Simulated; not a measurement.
One start relaxed at several levels (unnamed code in def2-TZVP with def2 ECPs; correlated levels with the program's default frozen cores; r2SCANh unrestricted, CAM-B3LYP unrestricted, MP2 restricted, CCSD(T) restricted): Zr(O)2, multiplicity 1.

```xyz
3

Zr     0.0004     0.0098     0.0294
O      1.3504     0.2331    -1.1530
O     -1.3508    -0.2429     1.1236
```
Charge 0, spin multiplicity 1.

MP2 started from a stationary point reached with r2SCANh/def2-TZVP with def2 ECPs; CCSD(T) started from a stationary point reached with r2SCANh/def2-TZVP with def2 ECPs. Bonds are judged by distance (1.2 times the sum of covalent radii, 1.32 for bridging hydrogen, 1.5 where pieces are held stiffly; atoms across a flat four-ring of two O, N, S or halogen bridges, and doubly bridged s-block atoms, are not joined).

```json
[
 {"level": "r2SCANh", "first stationary point": "minimum", "lowering from it (kcal/mol)": "0.0", "final structure": "same bonds, bent, 108°", "point group": "C2v", "O–Zr bonds (Å)": "1.766", "lowest mode (cm⁻¹)": "311", "rough cost (core-s, shared machine)": "200"},
 {"level": "CAM-B3LYP", "first stationary point": "minimum", "lowering from it (kcal/mol)": "0.0", "final structure": "same bonds, bent, 109°", "point group": "C2v", "O–Zr bonds (Å)": "1.765", "lowest mode (cm⁻¹)": "303", "rough cost (core-s, shared machine)": "100"},
 {"level": "MP2", "first stationary point": "minimum", "lowering from it (kcal/mol)": "0.0", "final structure": "same bonds, bent, 105°", "point group": "C2v", "O–Zr bonds (Å)": "1.793", "lowest mode (cm⁻¹)": "294", "rough cost (core-s, shared machine)": "50 (from a pre-relaxed start)"},
 {"level": "CCSD(T)", "first stationary point": "minimum", "lowering from it (kcal/mol)": "0.0", "final structure": "same bonds, bent, 108°", "point group": "C2v", "O–Zr bonds (Å)": "1.786", "lowest mode (cm⁻¹)": "295", "rough cost (core-s, shared machine)": "1000 (from a pre-relaxed start)"}
]
```

Spin–orbit coupling is left out, which matters for heavy atoms.
r2SCANh, CAM-B3LYP, MP2: No other multiplicity that converged ends lower.
r2SCANh, CAM-B3LYP: At the end point <S²> = 0.00.
CCSD(T): Frozen orbitals beyond the core potentials: 2.
